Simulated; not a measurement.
The numbers below are computed, except where a source is named.
All-electron atom: neutral livermorium in [Rn] 5f14 6d10 7s1.75 7p4.25 (fractional occupations, a model configuration). Code: a radial shooting solver on a logarithmic mesh with Libxc functionals. Model: scalar-relativistic Kohn-Sham, SCAN, spin-polarised, spherical densities, finite nucleus; open shells are filled with parallel spins first (spin-orbit coupling, left out, can overturn this in heavy ions); meta-GGA in the generalised Kohn-Sham scheme; Fermi nuclear charge, rms radius 6.12 fm (estimated from 0.836 A^(1/3) + 0.57 fm).

Local quantities along the radius. ELF = 1/(1 + alpha^2) is the electron localisation function; alpha = (tau - tau_W)/tau_unif compares the Pauli kinetic energy density with that of the uniform gas (summed over spins). tau is taken from the large components.

```
   r/bohr * ELF (the largest magnitude, 0.999, reaches the edge; | marks zero)
 0.001317 |                                                      *
 0.001546 |                                                      *
 0.001814 |                                                      *
 0.002129 |                                                      *
 0.002498 |                                                      *
 0.002932 |                                                      *
  0.00344 |                                                      *
 0.004037 |                                                     *
 0.004738 |                                                    *
 0.005515 |                                                  *
 0.006472 |                                              *
 0.007595 |                                      *
 0.008913 |                             *
  0.01046 |                     *
  0.01227 |                 *
   0.0144 |                   *
   0.0169 |                         *
  0.01984 |                                *
  0.02328 |                                      *
  0.02732 |                                         *
   0.0318 |                                       *
  0.03732 |                                 *
   0.0438 |                        *
  0.05139 |                  *
  0.06031 |                     *
  0.07078 |                              *
  0.08306 |                                    *
  0.09747 |                                    *
   0.1144 |                            *
   0.1342 |                   *
   0.1563 |                    *
   0.1834 |                               *
   0.2152 |                                     *
   0.2525 |                                  *
   0.2963 |                      *
   0.3478 |               *
   0.4081 |                        *
   0.4789 |                                  *
    0.562 |                                 *
   0.6595 |                           *
    0.774 |                       *
    0.901 |                         *
    1.057 |                             *
    1.241 |                              *
    1.456 |                           *
    1.709 |                        *
    2.005 |                       *
    2.353 |                         *
    2.762 |                              *
    3.241 |                               *
    3.803 |                             *
    4.427 |                     *
    5.195 |            *
    6.097 |    *
    7.155 |*
    8.396 *
    9.853 *
```

On this mesh the ELF has minima near r = 0.012, 0.051, 0.13, 0.35, 0.77, 2.0 bohr, which separate the shells, and maxima near 0.027 (0.76), 0.083 (0.68), 0.22 (0.70), 0.48 (0.64), 1.2 (0.57), 3.2 (0.58).

Self-consistent cycle (total energy in hartree, residual of the potential): 1: -51649.52138, 2e+01; 2: -51653.75675, 1e+01; 3: -51653.07809, 2e+00; 4: -51652.71789, 3e-01; 5: -51652.85871, 3e-02; 6: -51652.87190, 6e-03; 7: -51652.87285, 3e-03; 8: -51652.87252, 2e-03; 9: -51652.87261, 2e-03; 10: -51652.87259, 9e-04; 11: -51652.87259, 6e-04; 12: -51652.87258, 3e-04; 13: -51652.87259, 2e-04; 14: -51652.87260, 2e-04; 15: -51652.87260, 1e-04; 16: -51652.87260, 1e-04; 17: -51652.87260, 7e-05; 18: -51652.87260, 3e-05; 19: -51652.87260, 8e-06.

Time and hardware: the run behind this needed 0.69 s of wall time on one thread (processor not recorded).
